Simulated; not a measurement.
Species: Md. Configuration: [Rn] 5f12.5 6d0.5 7s2 (fractional occupations, a model configuration). Method: scalar-relativistic Kohn-Sham, LDA (Slater exchange, Perdew-Wang correlation), spin-unpolarised, spherical densities, point nucleus; computed with a radial shooting solver on a logarithmic mesh with Libxc functionals.

Local quantities along the radius. ELF = 1/(1 + alpha^2) is the electron localisation function; alpha = (tau - tau_W)/tau_unif compares the Pauli kinetic energy density with that of the uniform gas; -r V(r) is the screened charge that the Kohn-Sham potential presents (atomic units). tau is taken from the large components.

r (bohr)	ELF	alpha	-r V(r)
0.001114	1.000	0.02048	100.2
0.001546	0.999	0.02623	99.82
0.002129	0.999	0.03541	99.37
0.002932	0.997	0.05164	98.75
0.00407	0.993	0.08433	97.91
0.005604	0.977	0.1544	96.82
0.00778	0.902	0.3302	95.35
0.01071	0.644	0.7430	93.48
0.01487	0.357	1.343	91.00
0.02048	0.409	1.202	87.93
0.02843	0.679	0.6878	83.97
0.03916	0.733	0.6035	79.21
0.05392	0.463	1.078	73.49
0.07485	0.403	1.216	66.60
0.1031	0.687	0.6753	58.93
0.1431	0.500	1.000	50.35
0.1971	0.391	1.248	41.55
0.2736	0.711	0.6380	32.60
0.3767	0.428	1.156	24.71
0.523	0.450	1.107	17.63
0.7202	0.615	0.7912	11.70
0.9918	0.455	1.095	7.202
1.377	0.503	0.9950	4.202
1.896	0.381	1.274	2.481
2.632	0.168	2.224	1.496
3.625	0.361	1.331	1.003
5.032	0.513	0.9742	0.7030
6.929	0.074	3.548	0.4605
9.619	0.001	30.73	0.2519
13.25	0.000	212.5	0.1214

On this mesh the ELF has minima near r = 0.017, 0.064, 0.17, 0.44, 0.99, 2.6 bohr, which separate the shells, and maxima near 0.033 (0.74), 0.10 (0.69), 0.27 (0.71), 0.61 (0.62), 1.4 (0.50), 4.3 (0.53).

Cost: the calculation behind this took 0.25 s of wall time on one thread (processor not recorded).
